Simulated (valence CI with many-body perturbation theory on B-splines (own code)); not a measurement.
**Md60+: magnetic and hyperfine properties of the levels**

Method: valence CI with perturbative core correlation (CI+MBPT): five valence electrons over a frozen Dirac-Fock core [Kr], a basis of 7 s, 7 p, 8 d, 6 f, 4 g, 1 h functions for each j, with the one-electron correlation potential Σ1, the two-electron term Σ2, the three-electron term Σ3, Breit, model QED; selected CI, second order for the rest, scaled by the run's own slope (own B-spline code, finite nucleus).

No measured spectrum was set against this ion. As an estimate, large intervals hold to a few tenths of a per cent, small ones and those within an open d or f shell to about a per cent. Excitations out of the core, of the other parity, are not computed and may begin above about 215 eV (a cautious bound); beyond it only levels of the ground parity were kept, without lifetimes.

A/g_I is the dipole constant over the nuclear g factor μ/I (μ in nuclear magnetons, uniformly magnetised nucleus), B/Q the quadrupole constant per barn. Both hold the static response of the core; the bare values leave it out. Large factors of s and p1/2 electrons are usually good to 5 to 10 %; those of open d and f shells near neutrality can be off by tens of per cent, and small factors of p3/2, d and f electrons come from cancelling terms and can be off by a factor of two or in sign, in half-filled shells by more. B is blank for J = 1/2, where it vanishes, and for nearly pure S terms. Energies count from the lowest level.

Levels are named by their leading jj configuration (3d3/2^4 stands for four electrons in 3d with j = 3/2), which in mixed levels can hold well under half, so a name can repeat and another be missing. Letters in brackets count levels of one name in rising energy.

```
                      Level  E (eV)      g  A/g_I (MHz)  A/g_I bare  B/Q (MHz/b)  B/Q bare
      (4d3/2^4 4d5/2) J=5/2    0.00  1.224        32900       34600        73800     70700
(4d3/2^3 4d5/2^2) J=5/2 [a]   84.61  1.317        16800       19200        22200     21100
(4d3/2^3 4d5/2^2) J=7/2 [a]   91.37  1.170        37100       38400        85900     83000
(4d3/2^3 4d5/2^2) J=3/2 [a]   92.52  1.110        51500       52400        65300     63100
   (4d3/2^3 4d5/2^2) J=11/2   92.73  1.089        51300       51900       -13500    -13900
    (4d3/2^3 4d5/2^2) J=9/2   95.88  1.127        44900       45900        82100     79200
(4d3/2^3 4d5/2^2) J=5/2 [b]   98.28  1.118        46700       47600        -8600     -8180
(4d3/2^3 4d5/2^2) J=7/2 [b]  100.60  1.054        57200       57600       -96800    -93500
    (4d3/2^3 4d5/2^2) J=1/2  101.22  1.696       -33500      -28000                       
(4d3/2^3 4d5/2^2) J=3/2 [b]  112.16  0.810        92500       91100       -92700    -89700
(4d3/2^2 4d5/2^3) J=5/2 [a]  175.10  1.345         8600       11100         2480      2420
(4d3/2^2 4d5/2^3) J=7/2 [a]  180.77  1.208        31400       33000        -1440     -1400
   (4d3/2^2 4d5/2^3) J=11/2  181.50  1.094        49400       50100          619       631
(4d3/2^2 4d5/2^3) J=9/2 [a]  182.43  1.142        41900       43000        -3920     -3800
   (4d3/2^2 4d5/2^3) J=13/2  185.04  1.067        53800       54300        -14.4      15.7
(4d3/2^2 4d5/2^3) J=1/2 [a]  185.06  0.404       159000      155000                       
(4d3/2^2 4d5/2^3) J=3/2 [a]  186.23  1.155        40400       41600          137      79.0
(4d3/2^2 4d5/2^3) J=5/2 [b]  186.66  1.019        61300       61500        -4030     -3840
(4d3/2^2 4d5/2^3) J=9/2 [b]  190.30  1.101        48400       49200          851       827
(4d3/2^2 4d5/2^3) J=7/2 [b]  191.57  0.982        67300       67200        -2280     -2190
(4d3/2^2 4d5/2^3) J=3/2 [b]  192.44  0.866        85200       84200         4350      4290
(4d3/2^2 4d5/2^3) J=5/2 [c]  192.50  1.052        56100       56400         3110      2940
(4d3/2^2 4d5/2^3) J=1/2 [b]  196.38  1.733       -49600      -44100                       
(4d3/2^2 4d5/2^3) J=7/2 [c]  196.87  1.026        60500       60700         2000      1920
(4d3/2^2 4d5/2^3) J=9/2 [c]  202.03  1.102        48300       49100        11300     10900
(4d3/2^2 4d5/2^3) J=3/2 [c]  210.35  1.177        36700       38000        -9780     -9510
(4d3/2^2 4d5/2^3) J=5/2 [d]  213.44  1.175        36800       38100         8550      8310
  (4d3/2 4d5/2^4) J=5/2 [a]  272.73  1.267        19200       21100       -25800    -24500
  (4d3/2 4d5/2^4) J=7/2 [a]  278.70  1.179        36400       37800       -90900    -87900
     (4d3/2 4d5/2^4) J=11/2  280.12  1.075        51900       52400        13100     13500
  (4d3/2 4d5/2^4) J=3/2 [a]  280.14  1.034        54600       54700       -66800    -64500
      (4d3/2 4d5/2^4) J=9/2  283.70  1.117        45300       46200       -90200    -87000
  (4d3/2 4d5/2^4) J=5/2 [b]  286.33  1.109        46500       47300        13800     13200
  (4d3/2 4d5/2^4) J=7/2 [b]  288.36  1.028        58700       58800       104000    100000
      (4d3/2 4d5/2^4) J=1/2  291.26  1.465       -24900      -21900                       
  (4d3/2 4d5/2^4) J=3/2 [b]  301.63  0.843        91300       90200        99500     96300
            (4d5/2^5) J=5/2  375.37  1.168        35000       36200       -85300    -82000
```

The run behind this took 5.2 min (wall time) on one thread of Intel Xeon at 2.3 GHz. The host was shared with other jobs.
